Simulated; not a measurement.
The numbers below are computed, except where a source is named.
Species: Sg XII. Configuration: [Rn] 5f9.

Level of theory: Dirac Kohn-Sham, LB94 model potential, spin-unpolarised, spherical densities, finite nucleus; open shells fill j = l - 1/2 first; Fermi nuclear charge, rms radius 5.97 fm (estimated from 0.836 A^(1/3) + 0.57 fm) (a radial shooting solver on a logarithmic mesh with Libxc functionals).

Energy parts (eV):
part                   energy
kinetic            1498938.89
electron-nucleus  -2973710.83
Hartree             383898.64
(The LB94 potential has no energy functional, so no total or exchange-correlation energy is given.)

Orbitals (lengths in bohr, moments of r in powers of bohr; <r^-3> diverges for s and p1/2; r(max) is where P^2 peaks):
| orbital | occ. | eigenvalue (eV) | <r> | <1/r> | r(max) | <r^-3> | small-component weight |
|---|---|---|---|---|---|---|---|
| 1s1/2 | 2 | -165813.6 | 0.01086 | 162.8 | 0.006074 | - | 1.79e-01 |
| 2s1/2 | 2 | -33005.38 | 0.04463 | 42.79 | 0.03839 | - | 4.36e-02 |
| 2p1/2 | 2 | -32096.89 | 0.03513 | 43.13 | 0.02588 | - | 4.42e-02 |
| 2p3/2 | 4 | -24069.77 | 0.04749 | 26.96 | 0.03689 | 60210 | 3.46e-02 |
| 3s1/2 | 2 | -8862.022 | 0.1174 | 15.20 | 0.1097 | - | 1.52e-02 |
| 3p1/2 | 2 | -8420.834 | 0.1090 | 15.20 | 0.1003 | - | 1.53e-02 |
| 3p3/2 | 4 | -6506.342 | 0.1310 | 10.90 | 0.1217 | 15920 | 1.25e-02 |
| 3d3/2 | 4 | -5805.200 | 0.1120 | 10.80 | 0.09246 | 2876 | 1.24e-02 |
| 3d5/2 | 6 | -5456.186 | 0.1182 | 10.09 | 0.09788 | 2004 | 1.18e-02 |
| 4s1/2 | 2 | -2599.513 | 0.2527 | 6.493 | 0.2431 | - | 5.82e-03 |
| 4p1/2 | 2 | -2387.812 | 0.2485 | 6.414 | 0.2375 | - | 5.75e-03 |
| 4p3/2 | 4 | -1856.362 | 0.2894 | 4.942 | 0.2773 | 4516 | 4.66e-03 |
| 4d3/2 | 4 | -1521.108 | 0.2816 | 4.779 | 0.2636 | 792.2 | 4.45e-03 |
| 4d5/2 | 6 | -1430.382 | 0.2928 | 4.526 | 0.2742 | 533.5 | 4.21e-03 |
| 4f5/2 | 6 | -990.2664 | 0.2728 | 4.310 | 0.2259 | 142.9 | 3.88e-03 |
| 4f7/2 | 8 | -964.0839 | 0.2781 | 4.216 | 0.2305 | 130.8 | 3.78e-03 |
| 5s1/2 | 2 | -786.8549 | 0.5029 | 3.013 | 0.4865 | - | 2.17e-03 |
| 5p1/2 | 2 | -695.1670 | 0.5132 | 2.913 | 0.4927 | - | 2.07e-03 |
| 5p3/2 | 4 | -546.0911 | 0.5951 | 2.332 | 0.5696 | 1255 | 1.62e-03 |
| 5d3/2 | 4 | -410.3716 | 0.6341 | 2.135 | 0.5936 | 197.4 | 1.41e-03 |
| 5d5/2 | 6 | -388.2665 | 0.6589 | 2.032 | 0.6159 | 130.3 | 1.32e-03 |
| 6s1/2 | 2 | -277.6684 | 1.006 | 1.387 | 0.9624 | - | 6.79e-04 |
| 6p1/2 | 2 | -244.1060 | 1.065 | 1.298 | 1.010 | - | 6.11e-04 |
| 5f5/2 | 6 | -229.8894 | 0.7693 | 1.682 | 0.6750 | 25.57 | 9.44e-04 |
| 5f7/2 | 3 | -225.3429 | 0.7838 | 1.645 | 0.6871 | 23.11 | 9.13e-04 |
| 6p3/2 | 4 | -208.2266 | 1.227 | 1.078 | 1.170 | 302.8 | 4.74e-04 |

The highest occupied level is 6p3/2 at -208.23 eV. The electron density at the nucleus is 2.057e+07 e/bohr^3.

The calculation behind this took 0.24 s of wall time on one thread (processor not recorded).
